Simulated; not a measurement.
Question: Po XXVIII, configuration [Kr] 4d10 4f11. Calculated with a radial shooting solver on a logarithmic mesh with Libxc functionals: Dirac Kohn-Sham, PBE, spin-unpolarised, spherical densities, finite nucleus; open shells fill j = l - 1/2 first; Fermi nuclear charge, rms radius 5.5628 fm. Some entries of the table are withheld. Estimate them.

| orbital | occ. | eigenvalue (eV) | <r> (bohr) | r(max) (bohr) |
|---|---|---|---|---|
| 1s1/2 | 2 | -93850.78 | (1) | 0.009479 |
| 2s1/2 | 2 | -17582.94 | 0.06467 | 0.05548 |
| 2p1/2 | 2 | -16942.80 | 0.05290 | 0.04040 |
| 2p3/2 | 4 | -14485.12 | 0.06206 | 0.04834 |
| 3s1/2 | 2 | -4863.079 | 0.1679 | 0.1560 |
| 3p1/2 | 2 | -4571.916 | 0.1584 | 0.1451 |
| 3p3/2 | 4 | -4017.779 | 0.1750 | 0.1610 |
| 3d3/2 | 4 | -3540.055 | 0.1517 | 0.1248 |
| 3d5/2 | 6 | -3422.826 | 0.1567 | 0.1291 |
| 4s1/2 | 2 | -1702.717 | 0.3637 | 0.3472 |
| 4p1/2 | 2 | (2) | 0.3629 | 0.3438 |
| 4p3/2 | 4 | (3) | 0.3944 | 0.3744 |
| 4d3/2 | 4 | -1220.753 | 0.3918 | 0.3627 |
| 4d5/2 | 6 | -1192.803 | 0.4011 | 0.3716 |
| 4f5/2 | 6 | -921.9026 | 0.3880 | 0.3188 |
| 4f7/2 | 5 | -914.7588 | 0.3923 | 0.3225 |
| 5s1/2 | 0 | (4) | (5) | 0.6918 |
| 5p1/2 | 0 | -764.9734 | (6) | (7) |
| 5p3/2 | 0 | -719.2004 | (8) | (9) |

Answer: 
(1) 1s1/2 <r> (bohr): 0.01554
(2) 4p1/2 eigenvalue (eV): -1574.448
(3) 4p3/2 eigenvalue (eV): -1430.005
(4) 5s1/2 eigenvalue (eV): -818.8215
(5) 5s1/2 <r> (bohr): 0.6999
(6) 5p1/2 <r> (bohr): 0.7162
(7) 5p1/2 r(max) (bohr): 0.7066
(8) 5p3/2 <r> (bohr): 0.7614
(9) 5p3/2 r(max) (bohr): 0.7565

Run time: the calculation behind this needed 0.14 s of wall time on one thread (processor not recorded).
